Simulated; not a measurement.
`N[SiH2]F` + CH₃NH₂ → `CN[SiH2]F` + NH₃ at 700 K and 1 bar (ligand exchange at the Si–N bond).

Computed with an electronic-structure code on PBE0-D4/def2-TZVP structures; ΔE is electronic, products minus reactants. CCSD(T)/CBS adds triple-zeta CCSD(T) − MP2 to the extrapolated MP2 energy (def2 sets, frozen cores). This one scheme is used for every species. One conformer a species, not always the lowest.

```csv
species,CCSD(T)/CBS energy (Eh),H − E (kJ/mol),S (J/(mol·K))
`N[SiH2]F`,-446.07709,173.7,359.9
CH₃NH₂,-95.75281,207.6,296.6
`CN[SiH2]F`,-485.32263,264.5,419.0
NH₃,-56.50880,116.9,226.5
```

H − E and S are ideal-gas, rigid-rotor, harmonic terms from PBE0-D4/def2-TZVP, for one conformer and one mirror image of each species. 1 Eh = 2625.50 kJ/mol, R = 8.31446 J/(mol·K).

By hand: ΔE, ΔH, ΔS and ΔG.

ΔE = (-485.32263) + (-56.50880) − (-446.07709) − (-95.75281) = -0.00153 Eh = -4.0 kJ/mol. Δ(H − E) = 264.5 + 116.9 − 173.7 − 207.6 = 0.1, so ΔH = -3.9 kJ/mol. ΔS = 419.0 + 226.5 − 359.9 − 296.6 = -11.0 J/(mol·K). ΔG = -3.9 − 700 × (-11.0)/1000 = 3.8 kJ/mol.

By hand: the equilibrium constant, and the temperature at which ΔG would vanish if ΔH and ΔS stayed fixed.

log₁₀ K = −ΔG/(RT ln 10) = -0.3. ΔG = 0 at ΔH/ΔS = 355 K, though so small a ΔH makes that figure unsure.

TΔS isn't small against ΔH here. The sign of ΔG lies within the doubt. A doubt of 5 kJ/mol in ΔE shifts log₁₀ K by 0.4 here. Other conformers and mirror images would add mixing entropy, several J/(mol·K) or more a flexible species. These are equilibria of isolated gas molecules and say nothing of rates. Largest T1 diagnostic: 0.011 (customary marks: 0.02 for closed shells, 0.045 for open ones).

Wall times of runs on species here (4 to 10 atoms): PBE0-D4/def2-TZVP relaxation (4 runs), 2.4 to 42 s each; PBE0-D4/def2-TZVP vibrational analysis (4 runs), 7.5 s to 3.2 min each. They ran on 2 threads of AMD EPYC 7R13 (where recorded). Some hosts were shared, so the times are rough. The program was a development build.
